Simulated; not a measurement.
All-electron atom: Og XXVII in [Hg] 5f(5/2: 6, 7/2: 6) (not the ground configuration). Calculated with a radial shooting solver on a logarithmic mesh with Libxc functionals: Dirac Kohn-Sham, relativistic LDA (MacDonald-Vosko exchange, VWN5 correlation), spin-unpolarised, spherical densities, finite nucleus; Fermi nuclear charge, rms radius 6.14 fm (estimated from 0.836 A^(1/3) + 0.57 fm).

Unscreened Slater integrals over Kohn-Sham orbitals (eV). Large and small components are both included.

integral          value
F0(5f7/2,5f7/2)  42.359
F2(5f7/2,5f7/2)  21.950
F4(5f7/2,5f7/2)  14.898
F6(5f7/2,5f7/2)  11.201
F0(5f7/2,5f5/2)  42.738
F2(5f7/2,5f5/2)  22.113
F4(5f7/2,5f5/2)  15.001
G2(5f7/2,5f5/2)  22.012
G4(5f7/2,5f5/2)  14.943
G6(5f7/2,5f5/2)  11.234
F0(5f7/2,6s1/2)  35.939
G3(5f7/2,6s1/2)  8.7893
F0(5f7/2,5d5/2)  43.973
F2(5f7/2,5d5/2)  22.786
F4(5f7/2,5d5/2)  15.510
G1(5f7/2,5d5/2)  28.224
G3(5f7/2,5d5/2)  18.095
G5(5f7/2,5d5/2)  13.194
F0(5f5/2,5f5/2)  43.132
F2(5f5/2,5f5/2)  22.300
F4(5f5/2,5f5/2)  15.128
F0(5f5/2,6s1/2)  36.134
G3(5f5/2,6s1/2)  8.4382
F0(5f5/2,5d5/2)  44.404
F2(5f5/2,5d5/2)  23.023
F4(5f5/2,5d5/2)  15.678
G1(5f5/2,5d5/2)  28.385
G3(5f5/2,5d5/2)  18.236
G5(5f5/2,5d5/2)  13.306
F0(6s1/2,6s1/2)  32.533
F0(6s1/2,5d5/2)  36.812
G2(6s1/2,5d5/2)  7.8676
F0(5d5/2,5d5/2)  45.880
F2(5d5/2,5d5/2)  24.173
F4(5d5/2,5d5/2)  16.671

Time and hardware: the run behind this took 0.18 s of wall time on one thread (processor not recorded).
